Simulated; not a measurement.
Trend from Ti to Rf: ionisation energy by Delta-SCF between NIST ground configurations, and size. Method: scalar-relativistic Kohn-Sham, PBEsol, spin-polarised, spherical densities, point nucleus; open shells are filled with parallel spins first (spin-orbit coupling, left out, can overturn this in heavy ions); computed with a radial shooting solver on a logarithmic mesh with Libxc functionals.

| species | configuration | IE (eV) | NIST (eV) | kind | outermost | <r> outermost (bohr) | r at 0.001 e/bohr^3 (bohr) |
|---|---|---|---|---|---|---|---|
| Ti | [Ar] 3d2 4s2 | 6.654 | 6.828 | exp. | 4s | 3.61 | 4.84 |
| Zr | [Kr] 4d2 5s2 | 6.403 | 6.634 | exp. | 5s | 3.82 | 5.07 |
| Hf | [Xe] 4f14 5d2 6s2 | 6.919 | 6.825 | exp. | 6s | 3.52 | 4.97 |
| Rf | [Rn] 5f14 6d2 7s2 | 5.963 | 6.02 | theory | 7s | 3.31 | 4.96 |

Reference values: NIST Atomic Spectra Database (exp. = measured, semi-emp. = semi-empirical, theory = theoretical value adopted there). Open shells are spherical and high-spin; term and fine-structure splittings are not resolved. Spin-orbit splitting is averaged out at the scalar-relativistic level.

Time and hardware: 8 timed runs behind this took 0.16 to 0.47 s of wall time each (median 0.3 s), on one thread (processor not recorded).
